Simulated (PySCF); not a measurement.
**Curvature of the energy in the electron number along the halogens, charge +1**

Calculated with PySCF 2.14, in aug-cc-pVDZ, non-relativistic, aug-cc-pV(D+d)Z, non-relativistic, aug-cc-pVDZ-PP with ECP10MDF, ECP, aug-cc-pVDZ-PP with ECP28MDF, ECP, aug-cc-pVDZ-PP with ECP60MDF, ECP: one orbital is emptied in steps, and each cell gives the departure of E from the straight line at half an electron, in eV (from a cubic fit). The exact functional gives zero.

```tsv
species	orbital	LDA	PBE	r2SCAN	PBE0	BHandHLYP	LC-wPBE	wB97X	UHF
F⁺	2p beta	-2.29	-2.25	-1.98	-1.55	-0.91	-0.89	-0.87	0.51
Cl⁺	3p beta	-1.42	-1.37	-1.25	-0.97	-0.62	-0.24	-0.35	0.23
Br⁺	4p beta	-1.27	-1.22	-1.11	-0.87	-0.57	-0.16	-0.32	0.18
I⁺	5p beta	-1.10	-1.05	-0.96	-0.75	-0.50	-0.08	-0.25	0.15
At⁺	6p beta	-1.04	-1.01	-0.90	-0.72	-0.49	-0.06	-0.24	0.13
```

Task: How does the mean departure depend on the functional?

Result: LDA -1.42 eV; PBE -1.38 eV; r2SCAN -1.24 eV; PBE0 -0.97 eV; BHandHLYP -0.62 eV; LC-wPBE -0.28 eV; wB97X -0.41 eV; UHF 0.24 eV. Semilocal functionals are convex (delocalisation error), Hartree-Fock is concave or straight, and exact exchange removes curvature roughly in proportion to its share, so among the functionals the range-separated hybrids usually come closest to zero.

No spin-orbit coupling is included.

Cost: 32 of the runs behind this (PySCF) took 0.09 to 5.6 s of wall time each (median 1.9 s), on one thread of Arm Neoverse V1 or Arm Neoverse V2. The hosts were shared, so the times are rough.
